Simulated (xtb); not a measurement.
Intended: C3H9OSi (SMILES [CH2][Si](C)(C)O), doublet, at a GFN2-xTB geometry, atoms displaced at random by about 0.06 Å a coordinate, GFN2-xTB in xtb.

Input for xtb:
```
$ xtb mol.xyz --gfn 2 --chrg 0 --uhf 1 --ohess --alpb wtaer --json

# file mol.xyz
14

C      0.63731105     1.41395675    -0.99567011
Si     0.04057700     0.02925662    -0.04086482
C     -1.41034352    -0.79475808    -0.84634164
C      1.42246971    -1.13116146     0.21266742
O     -0.28295888     0.57702209     1.56922940
H      0.67261253     2.47703703    -0.60265092
H      0.79821647     1.35973129    -1.98452650
H     -2.30271125     0.01587585    -1.11038102
H     -1.87235693    -1.61643807    -0.33004734
H     -1.14246534    -1.20051836    -1.77838381
H      0.93955864    -1.98611654     0.70512772
H      2.23782399    -0.73242619     0.73113247
H      1.71987587    -1.54387282    -0.79602991
H     -1.10683313     1.06063856     1.73443406
```

What the program printed (banner, timings and long lists left out):

```
   ID    Z sym.   atoms
    1    6 C      1, 3, 4
    2   14 Si     2
    3    8 O      5
    4    1 H      6-14

           -------------------------------------------------
          |                Calculation Setup                |
           -------------------------------------------------

########################################################################
[ERROR] Program stopped due to fatal error
-2- Could not setup defaults
-1- solv_model_loadInternalParam: solvent: 'wtaer' is not parametrized
########################################################################
```

Q: Why isn't this the intended calculation, and what should change?

A: The solvent name is misspelt. The program stops before any SCF cycle: `-1- solv_model_loadInternalParam: solvent: 'wtaer' is not parametrized`. Mend: a solvent from the ALPB list, or none as in the mended run.
```diff
-$ xtb mol.xyz --gfn 2 --chrg 0 --uhf 1 --ohess --alpb wtaer --json
+$ xtb mol.xyz --gfn 2 --chrg 0 --uhf 1 --ohess --json
```
The mended run converges to -16.74849 Eh.
